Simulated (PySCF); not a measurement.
Compound: C3H3F2O3S (charge -1).
Numbering: `[O:1]=[S:2](=[O:3])([O-:4])[C@@:5]1([F:6])[CH2:7][C@@H:8]1[F:9]` (hydrogens: H10, H11 on C7; H12 on C8)

The closed-shell SCF was solved with PySCF and density fitting under several settings on one GFN2-xTB geometry (grid level 2 and gas phase unless stated).

```
                                                                            settings  basis functions  SCF cycles     E (Eh)  HOMO (eV)  LUMO (eV)
                                                                       PBE0/pcSseg-1              175          14  -938.8829      -2.56       4.89
CAM-B3LYP/aug-cc-pVDZ, fitting basis def2-universal-jkfit, energy threshold 1e-06 Eh              238           8  -939.5463      -4.34       3.06
```

**Question.** Estimate the rows for these settings: (1) BLYP/def2-SVPD, fitting basis def2-qzvpp-jkfit; (2) B97-2/def2-SVPD, energy threshold 1e-06 Eh.

**Answer.** 
| settings | basis functions | SCF cycles | E (Eh) | HOMO (eV) | LUMO (eV) |
| --- | --- | --- | --- | --- | --- |
| BLYP/def2-SVPD, fitting basis def2-qzvpp-jkfit | 226 | 14 | -939.0573 | -1.22 | 3.13 |
| B97-2/def2-SVPD, energy threshold 1e-06 Eh | 226 | 9 | -939.0040 | -2.64 | 3.88 |

**Question.** Over all rows, what range does the HOMO–LUMO gap span?

**Answer.** From 4.35 eV (BLYP/def2-SVPD, fitting basis def2-qzvpp-jkfit) to 7.45 eV (PBE0/pcSseg-1). The functional of the narrowest has no exact exchange, that of the widest 25 % exact exchange.

Cycle counts include a coarse-grid stage where the run had one.

The values belong to the conformer `[O:1]=[S:2](=[O:3])([O-:4])[C@@:5]1([F:6])[CH2:7][C@@H:8]1[F:9]`: O1–S2–C5–F6 180°.

Time and hardware: 4 timed runs behind this (inputs of 12 atoms) needed 50 to 98 s of wall time each, on one thread of Arm Neoverse N1 or Intel Xeon at 2.7 GHz. Among them: PBE0/pcSseg-1 NMR shielding, 50 s; CAM-B3LYP/aug-cc-pVDZ indirect spin-spin coupling, 83 s; TDDFT B97-2/def2-SVPD, 98 s. Each time covers all that its run computed. The hosts were shared with other jobs.
